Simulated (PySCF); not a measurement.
H5Cl2NSi2 (SMILES Cl[SiH2]N[SiH2]Cl), singlet, at a GFN2-xTB geometry.

Here is a job for PySCF.
```python
from pyscf import gto, scf, dft, solvent

mol = gto.Mole()
mol.atom = '''
    Si    1.08039277   -0.27720380    0.51753567
    Cl    2.95382678    0.19800853   -0.04138264
    N     0.05620408    0.44862047   -0.67853899
    Si   -1.66668244    0.45591449   -0.84147265
    Cl   -2.38186842   -0.59770898    0.70074371
    H     0.82016171    0.30277254    1.83017326
    H     0.93764944   -1.72851661    0.49690486
    H     0.53785152    0.95373601   -1.40566045
    H    -2.16086658    1.82724223   -0.75666683
    H    -2.04346141   -0.20261952   -2.08899833
'''
mol.basis = '6-31g'
mol.verbose = 4
mol.build()

mf = dft.RKS(mol)
mf.xc = 'pbe'
mf = mf.PCM()
mf.with_solvent.method = 'C-PCM'
mf.with_solvent.eps = 19.264
mf.kernel()
```

Q: Predict the HOMO-LUMO gap from PBE/6-31G, C-PCM(2-propanol) (PySCF).

A: 5.27 eV

Q: Predict the nuclear repulsion energy from PBE/6-31G, C-PCM(2-propanol).

A: 423.4415 Eh

Q: Estimate the total energy that PBE/6-31G, C-PCM(2-propanol) returns for this input.

A: -1556.296927 Ha

Q: Roughly what does it cost on one core?

A: very roughly 22 core-seconds.
